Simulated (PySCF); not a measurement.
Isomers of C2H10Si2. Gas-phase values, no solvent. One relaxed conformer stands for each flexible species; it need not be the lowest. Strings in code marks are SMILES.

The HOMO from two functionals at the same geometries (PBE0-D3(BJ)/def2-TZVP), both in PySCF: PBE-D3(BJ)/def2-TZVP and PBE0-D3(BJ)/def2-TZVP. 

```csv
species,PBE0-D3(BJ)/def2-TZVP (eV)
`[SiH2]([SiH2]C)C` (C–Si–Si–C torsion 180°),-7.70
`C[SiH](C)[SiH3]`,-7.74
`CC([SiH3])[SiH3]`,-8.30
`CC[SiH2][SiH3]` (C–C–Si–Si torsion 59°),-7.95
`C[SiH2]C[SiH3]` (C–Si–C–Si torsion 61°),-8.57
`[SiH3]CC[SiH3]` (Si–C–C–Si torsion 180°),-8.01
```

Question: What does PBE-D3(BJ)/def2-TZVP give for each?

Answer: 
- `[SiH2]([SiH2]C)C` (C–Si–Si–C torsion 180°): -6.57
- `C[SiH](C)[SiH3]`: -6.62
- `CC([SiH3])[SiH3]`: -7.09
- `CC[SiH2][SiH3]` (C–C–Si–Si torsion 59°): -6.83
- `C[SiH2]C[SiH3]` (C–Si–C–Si torsion 61°): -7.32
- `[SiH3]CC[SiH3]` (Si–C–C–Si torsion 180°): -6.82
Over these rows, drawn at random from the members with no instability flagged (it was tested for open shells, ions and some series alone), PBE minus PBE0-D3(BJ): mean +1.17 eV, from +1.12 eV to +1.25 eV.
